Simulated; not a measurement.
All-electron atom: Am in [Rn] 5f7 7s2. All-electron calculation, scalar-relativistic Kohn-Sham, Slater X-alpha with alpha = 0.618, spin-unpolarised, spherical densities, finite nucleus; Fermi nuclear charge, rms radius 5.9048 fm. Program: a radial shooting solver on a logarithmic mesh with Libxc functionals.

Normalised radial functions P(r) = r R(r), r in bohr:

```
   r/bohr * 5s (the largest magnitude, 1.51, reaches the edge; | marks zero)
 0.001393                             |   *
 0.001918                             |   *
 0.002663                             |    *
 0.003668                             |    *
 0.005051                             |    *
 0.007011                             |    *
 0.009656                             |   *
   0.0133                             |*
  0.01846                          *  |
  0.02542                      *      |
  0.03529                     *       |
   0.0486                        *    |
  0.06692                             |  *
   0.0929                             |          *
   0.1279                             |       *
   0.1762                       *     |
   0.2446             *               |
   0.3368                         *   |
   0.4638                             |                   *
   0.6439                             |                          *
   0.8867                             |              *
    1.221                             |   *
    1.695                             *
    2.334                             *
    3.215                             *
    4.463                             *
    6.146                             *
    8.464                             *
    11.75                             *
```

5s: eigenvalue -349.54 eV, 4 radial nodes at r = 0.0145, 0.0604, 0.157, 0.355 bohr, <r> = 0.627 bohr, 90 % of the charge inside 0.884 bohr.

Timing: the run behind this needed 0.33 s (wall time) on one thread (processor not recorded).
